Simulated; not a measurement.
Lr17+, configuration [Hg] 5f5 7d1 (not the ground configuration). Method: Dirac Kohn-Sham, PBE, spin-unpolarised, spherical densities, finite nucleus; open shells fill j = l - 1/2 first; Fermi nuclear charge, rms radius 5.95 fm (estimated from 0.836 A^(1/3) + 0.57 fm); computed with a radial shooting solver on a logarithmic mesh with Libxc functionals.

Radial electron density D(r) = 4 pi r^2 rho(r):

r (bohr),D(r) (e/bohr)
0.00189,85.01
0.0022,97.60
0.002562,110.8
0.002982,124.4
0.003472,137.6
0.004009,149.1
0.004668,159.6
0.005434,167.4
0.006326,171.8
0.007364,172.3
0.008505,169.3
0.009901,163.3
0.01153,156.0
0.01342,150.0
0.01562,148.0
0.01804,151.8
0.021,162.5
0.02445,178.1
0.02846,193.9
0.03314,203.9
0.03827,203.6
0.04455,192.9
0.05186,177.7
0.06038,168.3
0.07029,172.8
0.08183,188.9
0.0945,202.6
0.11,200.2
0.1281,176.8
0.1491,147.6
0.1736,134.0
0.2005,141.4
0.2334,153.6
0.2717,147.1
0.3163,117.3
0.3682,82.25
0.4252,61.77
0.495,55.49
0.5763,53.44
0.6709,46.11
0.781,33.73
0.902,21.71
1.05,11.76
1.222,5.210
1.423,1.727
1.657,0.6173
1.929,0.7159
2.228,0.8170
2.593,0.5321
3.019,0.1958
3.514,0.03981
4.091,0.004231
4.725,0.0002616

D(r) has 5 maxima, at r = 0.00696, 0.0356, 0.101, 0.243, 2.16 bohr, and minima at 0.0153, 0.0623, 0.175, 1.72 bohr, inside which lie 2.14, 10.74, 30.21, 85.17 electrons.

Time and hardware: the run behind this took 0.2 s of wall time on one thread (processor not recorded).
